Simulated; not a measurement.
Results of a calculation; reference values are marked as such.
Po II, 83 electrons, occupied as [Xe] 4f14 5d10 6s1 6p3 5f1 (not the ground configuration). Level of theory: Dirac Kohn-Sham, LDA (Slater exchange, Perdew-Wang correlation), spin-unpolarised, spherical densities, finite nucleus; open shells are shared between the two j in proportion to 2j + 1; Fermi nuclear charge, rms radius 5.5628 fm (a radial shooting solver on a logarithmic mesh with Libxc functionals).

Unscreened Slater integrals over Kohn-Sham orbitals (hartree). Large and small components are both included. Empty in this configuration: 7s1/2.

F0(5f7/2,5f7/2): 0.12944
F2(5f7/2,5f7/2): 0.061403
F4(5f7/2,5f7/2): 0.038753
F6(5f7/2,5f7/2): 0.027986
F0(5f7/2,5f5/2): 0.12989
F2(5f7/2,5f5/2): 0.061470
F4(5f7/2,5f5/2): 0.038768
G2(5f7/2,5f5/2): 0.061467
G4(5f7/2,5f5/2): 0.038767
G6(5f7/2,5f5/2): 0.027989
F0(5f7/2,6p3/2): 0.17308
F2(5f7/2,6p3/2): 0.051854
G2(5f7/2,6p3/2): 0.033587
G4(5f7/2,6p3/2): 0.022058
F0(5f7/2,6p1/2): 0.17513
G4(5f7/2,6p1/2): 0.018917
F0(5f7/2,7s1/2): 0.15099
G3(5f7/2,7s1/2): 0.047731
F0(5f5/2,5f5/2): 0.13034
F2(5f5/2,5f5/2): 0.061544
F4(5f5/2,5f5/2): 0.038788
F0(5f5/2,6p3/2): 0.17449
F2(5f5/2,6p3/2): 0.052812
G2(5f5/2,6p3/2): 0.034515
G4(5f5/2,6p3/2): 0.022677
F0(5f5/2,6p1/2): 0.17663
G2(5f5/2,6p1/2): 0.029801
F0(5f5/2,7s1/2): 0.15172
G3(5f5/2,7s1/2): 0.048001
F0(6p3/2,6p3/2): 0.35390
F2(6p3/2,6p3/2): 0.19311
F0(6p3/2,6p1/2): 0.37200
G2(6p3/2,6p1/2): 0.19598
F0(6p3/2,7s1/2): 0.22531
G1(6p3/2,7s1/2): 0.030621
F0(6p1/2,6p1/2): 0.39447
F0(6p1/2,7s1/2): 0.22900
G1(6p1/2,7s1/2): 0.020928
F0(7s1/2,7s1/2): 0.18689

The run behind this took 0.24 s (wall time) on one thread (processor not recorded).
